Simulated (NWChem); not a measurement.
System meant: BNH6; SMILES of its parts B.N

The following NWChem deck was run.

```
start job
memory heap 200 mb stack 900 mb global 1100 mb
geometry units angstroms noautoz
  B      0.000000     0.000000     0.925782
  H      1.160926     0.212454     1.251465
  H     -0.764454     0.899165     1.251465
  H     -0.396473    -1.111619     1.251465
  N      0.000000     0.000000    -0.709906
  H      0.614166    -0.726393    -1.079678
  H      0.321992     0.895080    -1.079678
  H     -0.936158    -0.168687    -1.079678
end
basis spherical
  * library 6-31g*
end
dft
  xc b3lyp
  iterations 150
end
tddft
  cis
  nroots 4
  notriplet
end
task tddft energy
```

End of the output:

```
 Vector   12  Occ=0.000000D+00  E= 1.019433D-01  Symmetry=e
              MO Center= -3.3D-01, -4.3D-01, -1.1D+00, r^2= 2.7D+00
   Bfn.  Coefficient  Atom+Function         Bfn.  Coefficient  Atom+Function
  ----- ------------  ---------------      ----- ------------  ---------------
    40      1.569958  8 H  s                 36     -0.871931  6 H  s
    27      0.755243  5 N  px                38     -0.698027  7 H  s
    28      0.664449  5 N  py                23      0.314280  5 N  px
    24      0.276499  5 N  py                39      0.144664  8 H  s
     7     -0.094507  1 B  px                 8     -0.083148  1 B  py

 center of mass
 --------------
 x =   0.00000000 y =   0.00000000 z =   0.02852952

 moments of inertia (a.u.)
 ------------------
         100.729102521052          -0.000000000000          -0.000000000000
          -0.000000000000         100.729102521052          -0.000000000000
          -0.000000000000          -0.000000000000          24.808615782614

     Multipole analysis of the density
     ---------------------------------

     L   x y z        total         alpha         beta         nuclear
     -   - - -        -----         -----         ----         -------
     0   0 0 0     -0.000000     -9.000000     -9.000000     18.000000

     1   1 0 0      0.000000      0.000000      0.000000      0.000000
     1   0 1 0     -0.000000     -0.000000     -0.000000      0.000000
     1   0 0 1     -2.246082     -1.123041     -1.123041      0.000000

     2   2 0 0    -11.643921    -11.975959    -11.975959     12.307998
     2   1 1 0     -0.000000     -0.000000     -0.000000      0.000000
     2   1 0 1      0.000000      0.000000      0.000000      0.000000
     2   0 2 0    -11.643921    -11.975959    -11.975959     12.307998
     2   0 1 1     -0.000000     -0.000000     -0.000000      0.000000
     2   0 0 2    -12.100578    -34.631364    -34.631364     57.162151

 ------------------------------------------------------------------------
 tddft_init: non-Abelian symmetry not permitted                   0
 ------------------------------------------------------------------------
 ------------------------------------------------------------------------
  current input line :
    25: task tddft energy
 ------------------------------------------------------------------------
 ------------------------------------------------------------------------
 There is an error related to the specified geometry
 ------------------------------------------------------------------------
 For more information see the NWChem manual at https://nwchemgit.github.io

0:tddft_init: non-Abelian symmetry not permitted:Received an Error in Communication
```

Can this run be used? If not, why, and what is the fix?

The program stopped with an error. Cause: the TDDFT module takes Abelian point groups alone, and the geometry was found to have a non-Abelian one. This input runs:
```
start job
memory heap 200 mb stack 900 mb global 1100 mb
geometry units angstroms noautosym nocenter noautoz
  B      0.000000     0.000000     0.925782
  H      1.160926     0.212454     1.251465
  H     -0.764454     0.899165     1.251465
  H     -0.396473    -1.111619     1.251465
  N      0.000000     0.000000    -0.709906
  H      0.614166    -0.726393    -1.079678
  H      0.321992     0.895080    -1.079678
  H     -0.936158    -0.168687    -1.079678
end
basis spherical
  * library 6-31g*
end
dft
  xc b3lyp
  iterations 150
end
tddft
  cis
  nroots 4
  notriplet
end
task tddft energy
```
It converges to -83.21117 Ha (B3LYP/6-31G* (spherical d), TDA).
